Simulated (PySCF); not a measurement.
Identify the unknown among the candidates.

All candidates are C5H3F2N.

| technique | computed result |
| --- | --- |
| UV, first state | lowest singlet excitation: 5.49 eV (226 nm, f = 0.074) [TDDFT CAM-B3LYP/def2-SVPD] |
| Polarisability | 62.2 au [CAM-B3LYP/def2-SVPD] |
| UV, strongest line | among the 8 lowest singlet transitions: S6 at 7.58 eV (164 nm, f = 0.462) [TDDFT CAM-B3LYP/def2-SVPD] |
| Triplet | lowest triplet excitation (Tamm–Dancoff): 4.33 eV [TDA CAM-B3LYP/def2-SVPD] |
| Rotational structure | rotational constants A, B, C: 3.754, 1.908, 1.265 GHz [GFN2-xTB] |
| Dipole | 3.99 D [CAM-B3LYP/def2-SVPD] |

Gas-phase values; electronic properties from PySCF, density fitting. Levels stand in brackets. Geometry: GFN2-xTB; no solvent, vibrations or thermal averaging.

Problem. Which candidate is it?
A. `Fc1ccnc(F)c1` (2,4-difluoropyridine)
B. `Fc1cncc(F)c1` (3,5-difluoropyridine)
C. `Fc1cccc(F)n1` (2,6-difluoropyridine)

Solution. C. It is `Fc1cccc(F)n1`. Numbering: `[F:1][c:2]1[cH:3][cH:4][cH:5][c:6]([F:7])[n:8]1`. Its formula, C5H3F2N, gives 4 degrees of unsaturation: 1 ring and 3 π bonds in the structure found (Kekulé form). The optimised geometry has point group C2v and is an asymmetric top.

The others, at the same levels:
- `Fc1ccnc(F)c1` fails: its computed lowest singlet excitation is 5.70 eV (218 nm, f = 0.031) (against 5.49 eV), rotational constant A is 4.003 GHz (against 3.754 GHz) and dipole moment is 2.07 D (against 3.99 D).
- `Fc1cncc(F)c1` fails: its computed lowest singlet excitation is 5.13 eV (241 nm, f = 0.004) (against 5.49 eV) and dipole moment is 0.77 D (against 3.99 D).

Time and hardware: 3 timed runs behind this (TDDFT CAM-B3LYP/def2-SVPD; inputs of 11 atoms) needed 29 to 33 s of wall time each, on one thread (processor not recorded).
